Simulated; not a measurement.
Input (CCSD(T)/def2-SVP):

Input:
```yaml
crystal:
  periodic: [false, false, false]
  atoms:
    - {symbol: C, position_ang: [-0.05316392, -0.04635286, -0.58158914]}
    - {symbol: O, position_ang: [-0.06242287, 0.00239196, 0.58918395]}
    - {symbol: H, position_ang: [0.81836650, 0.25898153, -1.22393672]}
basis:
  gaussian:
    orbitals: def2-SVP
magnetization: {spin_polarized: true, initial_magnetization: 1}
correlation: {method: ccsd_t, electrons: outside_noble_gas}
```

Output:

```
Functional definition: HF
integrals: 0.01 GiB planned
326 factors; integrals over basis functions are off by at most 1.5e-3 eV
mean field: 0.06 GiB planned
mean field evaluation 1: about -3077.6696 eV, gradient 1.8e1 eV
mean field evaluation 2: about -3077.6732 eV, gradient 1.9e1 eV
mean field evaluation 4: about -3079.1666 eV, gradient 2.0e0 eV
mean field evaluation 8: about -3079.2117 eV, gradient 2.3e-1 eV
mean field evaluation 16: about -3078.4103 eV, gradient 1.5e1 eV
mean field evaluation 32: about -3076.5796 eV, gradient 1.5e0 eV
mean field -3079.21750351 eV, -113.1591560854 hartree, gradient 2.3e-6 eV, S^2 0.763690; 0 other end points of the search recorded, 0 dependent functions left out
2 core orbitals not correlated
reference -3079.21750351 eV, -113.1591560854 hartree; 6, 5 occupied and 25, 26 virtual orbitals, 326 factors
second order -8.01073753 eV of doubles, -0.00000000 eV of singles
coupled cluster: 0.07 GiB planned
cycle   1  -7.93496241 eV  change    7.6e-2 eV  update   9.2e-2
cycle   2  -8.22569330 eV  change   -2.9e-1 eV  update   2.9e-2
cycle   3  -8.31695647 eV  change   -9.1e-2 eV  update   1.8e-2
cycle   4  -8.31132638 eV  change    5.6e-3 eV  update   5.3e-3
cycle   5  -8.31171699 eV  change   -3.9e-4 eV  update   2.6e-3
cycle   6  -8.31224513 eV  change   -5.3e-4 eV  update   1.1e-3
cycle   7  -8.31220126 eV  change    4.4e-5 eV  update   4.2e-4
cycle   8  -8.31231723 eV  change   -1.2e-4 eV  update   1.3e-4
cycle   9  -8.31229129 eV  change    2.6e-5 eV  update   3.2e-5
cycle  10  -8.31229519 eV  change   -3.9e-6 eV  update   1.1e-5
perturbative correction -0.28123490 eV, -0.0103351920 hartree
Total energy: -3087.81103361 eV, -113.4749624915 hartree
```
